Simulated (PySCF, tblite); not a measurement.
Isomers of C2H10SSi2. Computed values, GFN2-xTB/tblite, gas phase, harmonic and unscaled. Errors from tens to a few hundred cm⁻¹ against measured bands are possible. Modes of hydrogen on silicon and sulfur can be 10 to 20 % off. One conformer each.

Electronic energies: PBE0/pcSseg-1 single points on the GFN2-xTB geometries (PySCF, gas phase).

```
               SMILES  electronic energy, lowest = 0 (kJ/mol)
      CS[SiH2]C[SiH3]                                    61.7
C[C@H]([SiH3])[SiH2]S                                    62.1
      CC[SiH2]S[SiH3]                                     0.0
```

Task: How do GFN2-xTB zero-point energies change the relative energies?

Result: 
```
               SMILES  ZPE (kJ/mol)  of it from modes above 1550 cm⁻¹  electronic (kJ/mol)  with ZPE, lowest = 0 (kJ/mol)  lowest mode (cm⁻¹)  rings
      CC[SiH2]S[SiH3]         283.0                             158.8                  0.0                            0.0                  34      0
      CS[SiH2]C[SiH3]         277.0                             157.6                 61.7                           55.7                  38      0
C[C@H]([SiH3])[SiH2]S         273.3                             154.2                 62.1                           52.3                  45      0
```

The zero-point energies span 9.7 kJ/mol, from `C[C@H]([SiH3])[SiH2]S` to `CC[SiH2]S[SiH3]`. The lowest isomer stays, but the order above it changes.

Task: And how do the electronic energies of GFN2-xTB itself compare?

Result: `CC[SiH2]S[SiH3]` 0.0; `CS[SiH2]C[SiH3]` 107.6; `C[C@H]([SiH3])[SiH2]S` 94.0 kJ/mol, lowest = 0. Against the energies above, taken from the same isomer `CC[SiH2]S[SiH3]`, the largest difference is 45.9 kJ/mol.

Task: What do entropy and thermal enthalpy add at 298.15 K and 1 bar (rigid rotor, harmonic oscillator, one conformer each)?

Result: 
| SMILES | point group | symmetry number | S (J/(mol K)) | H − H(0) (kJ/mol) | ZPE + H − H(0) − TS (kJ/mol) |
| --- | --- | --- | --- | --- | --- |
| CC[SiH2]S[SiH3] | Cs | 1 | 413.7 | 28.22 | 187.9 |
| CS[SiH2]C[SiH3] | C1 | 1 | 413.7 | 28.41 | 182.0 |
| C[C@H]([SiH3])[SiH2]S | C1 | 1 | 403.0 | 28.17 | 181.3 |

Wall-clock times with 15 atoms in the input, where recorded: PBE0/pcSseg-1 NMR shielding in PySCF (3 runs), 45 to 58 s each. They ran on one thread of Arm Neoverse N1 or Intel Xeon at 2.5 GHz (where recorded). Some hosts were shared, so the times are rough.
